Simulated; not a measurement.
All-electron atom: the seaborgium ion Sg3+ in [Hg] 5f14 6p5.5 6d3.5 (fractional occupations, a model configuration). Calculated with a radial shooting solver on a logarithmic mesh with Libxc functionals: scalar-relativistic Kohn-Sham, r2SCAN, spin-polarised, spherical densities, finite nucleus; open shells are filled with parallel spins first (spin-orbit coupling, left out, can overturn this in heavy ions); meta-GGA in the generalised Kohn-Sham scheme; Fermi nuclear charge, rms radius 5.97 fm (estimated from 0.836 A^(1/3) + 0.57 fm).

Normalised radial functions P(r) = r R(r), r in bohr:

r         7s down
0.001913   0.0603
0.003042   0.0671
0.004838   0.0641
0.007695   0.0417
0.01224   -0.0074
0.01946   -0.0712
0.03096   -0.0943
0.04923   -0.0025
0.0783     0.1301
0.1245     0.0182
0.1981    -0.1847
0.315      0.1174
0.501      0.1570
0.7968    -0.3674
1.267      0.0010
2.015      0.6942
3.205      0.5529
5.098      0.1204
8.108      0.0050

7s down (empty): eigenvalue -27.067 eV, 6 radial nodes at r = 0.0116, 0.0496, 0.128, 0.278, 0.573, 1.27 bohr, <r> = 2.58 bohr, 90 % of the charge inside 3.67 bohr.

The run behind this needed 0.46 s of wall time on one thread (processor not recorded).
